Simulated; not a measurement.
`O[SiH](Cl)[GeH2][Cl]`. Total charge 0; spin multiplicity 1.

```xyz
9

O     1.6067    1.0560   -0.5000
Si    0.5531   -0.0894   -0.9872
Cl   -0.7257    0.5945   -2.4433
Ge   -0.7965   -0.6558    0.9017
Cl   -0.7957    1.2527    1.9616
H     1.2749    1.6977    0.1363
H     1.3436   -1.1927   -1.5691
H    -2.2672   -0.9877    0.6193
H    -0.1932   -1.6752    1.8808
```

(1) What are the harmonic wavenumbers in cm⁻¹ at PBE0-D4/def2-TZVP (finite differences of forces, unscaled)? (An estimate is asked.)

(2) Is this a minimum?

(3) Give the ideal-gas thermochemistry at 298.15 K and 1 bar (rigid rotor, harmonic oscillator; point group C1, symmetry number 1).

(4) And at 400, 500, 600, 800 and 1000 K?

(5) Rotational constants (cm⁻¹)?

Answers

(1) The program gave: 29, 88, 111, 202, 271, 344, 381, 403, 429, 549, 623, 717, 749, 806, 856, 898, 950, 2151, 2171, 2263, 3854.

(2) Yes, all 21 modes are real.

(3) Zero-point energy 112.7 kJ/mol; H(298) − E = 136.9 kJ/mol; entropy 393.4 J/(mol·K), of which translation 174.4, rotation 123.8, vibration 95.2; G(298) − E = 19.6 kJ/mol. Modes under 100 cm⁻¹ are hindered rotations or soft bends, so the harmonic entropy is rough.

(4) 
| T (K) | H − E (kJ/mol) | S (J/mol/K) | G − E (kJ/mol) |
| --- | --- | --- | --- |
| 400 | 150.2 | 431.9 | -22.5 |
| 500 | 164.8 | 464.2 | -67.3 |
| 600 | 180.3 | 492.5 | -115.2 |
| 800 | 213.4 | 540.1 | -218.6 |
| 1000 | 248.6 | 579.3 | -330.7 |

(5) 0.07517, 0.03074, 0.02825.

Wall times of runs on this molecule (9 atoms): PBE0-D4/def2-TZVP relaxation, 28 s; PBE0-D4/def2-TZVP vibrational analysis, 1.8 min. They ran on 4 threads of Intel Xeon Platinum 8488C. The hosts were shared, and the program was a development build.
